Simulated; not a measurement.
Reaction (formal exchange of groups at the In–Al bond): `[AlH2][InH][Cl]` + `O=C/C=C\O` → `[OH][InH][Cl]` + `O=C/C=[CH]/[AlH2]`

Isolated molecules relaxed with PBE0-D4/def2-TZVP; ΔE leaves out vibrations. CBS: MP2 limit from def2 TZ/QZ plus the TZ coupled-cluster correction, frozen cores. Double bonds are as drawn, so ΔE can hold a change between cis and trans. DFT in def2-TZVPP. B3LYP here is the variant with VWN-RPA as its local correlation; programs differ in this. def2 core potentials past Kr. For In outer-core shells are correlated without core-valence functions, which leaves a few kJ/mol of doubt a bond. Each species was taken in one conformer, which may not be the lowest.

`[AlH2][InH][Cl]`:

```xyz
6

Al    0.657   -1.197    0.401
In   -0.369    0.978   -0.732
Cl   -1.739    1.946    0.953
H    -0.124   -2.575    0.318
H     2.017   -1.099    1.213
H    -0.442    1.946   -2.152
```

`O=C/C=C\O`:

```xyz
9

O     1.200   -0.538    1.170
C     1.187   -0.370   -0.053
C     0.040    0.090   -0.769
C    -1.098    0.358   -0.072
O    -1.202    0.217    1.222
H     2.103   -0.582   -0.629
H     0.073    0.224   -1.840
H    -2.007    0.711   -0.554
H    -0.297   -0.111    1.525
```

`[OH][InH][Cl]`:

```xyz
5

O     0.383    0.090    1.459
In   -0.085   -0.476   -0.367
Cl   -0.482    1.398   -1.700
H     0.382    1.048    1.544
H    -0.198   -2.060   -0.936
```

`O=C/C=[CH]/[AlH2]`:

```xyz
10

O    -0.185    1.345   -2.366
C    -0.812    1.366   -1.339
C    -0.510    0.516   -0.159
C     0.504   -0.360   -0.140
Al    0.849   -1.448    1.439
H    -1.679    2.050   -1.224
H    -1.169    0.650    0.699
H     1.089   -0.400   -1.060
H     2.041   -2.489    1.480
H    -0.127   -1.230    2.670
```

CCSD(T)/CBS gives -0.10 eV.

(1) Another level gave +0.10 eV. Which?
A. B3LYP-D4/def2-TZVPP
B. CCSD(T)/def2-TZVPP
C. CAM-B3LYP-D4/def2-TZVPP
D. PBE/def2-TZVPP

Largest T1 diagnostic among the species: 0.018.

Results:

(1) C. CAM-B3LYP-D4 0.10, PBE 0.38, CCSD(T)/def2-TZVPP -0.06, B3LYP-D4 0.15 eV.

From BLYP to BHLYP (50 % exact exchange), in def2-TZVPP and without D4, ΔE moves by −0.09 eV. Leaving LDA and LC-ωPBE aside and taking each functional with its dispersion term where it has one, the values, not all of them listed here, spread over 0.34 eV, from B2PLYP to PBE-D4. LDA lies +0.33 eV from PBE without D4. At CCSD(T), def2-SVP lies +0.20 eV from the extrapolated value and def2-TZVPP +0.04 eV.

CCSD(T)/CBS has its own doubt, a few kJ/mol and more with outer-core shells, so smaller differences from it don't rank the levels.

Wall-clock times of runs on species here (5 to 10 atoms): PBE-D4/def2-TZVPP single point (4 runs), 2.3 to 4.3 s each; LC-wPBE/def2-TZVPP single point (2 runs), 2.9 to 3.3 s each; CCSD(T)/def2-SVP single point (4 runs), 2.1 to 6 s each; B3LYP-D4/def2-TZVPP single point (4 runs), 2.9 to 6 s each; PBE0-D4/def2-TZVP relaxation (4 runs), 16 to 98 s each; PBE0-D4/def2-TZVP vibrational analysis (4 runs), 59 s to 2.8 min each. They ran on 2 threads of AMD EPYC 7B13 or Intel Xeon Platinum 8375C (where recorded). Some hosts were shared, so the times are rough. The program was a development build.
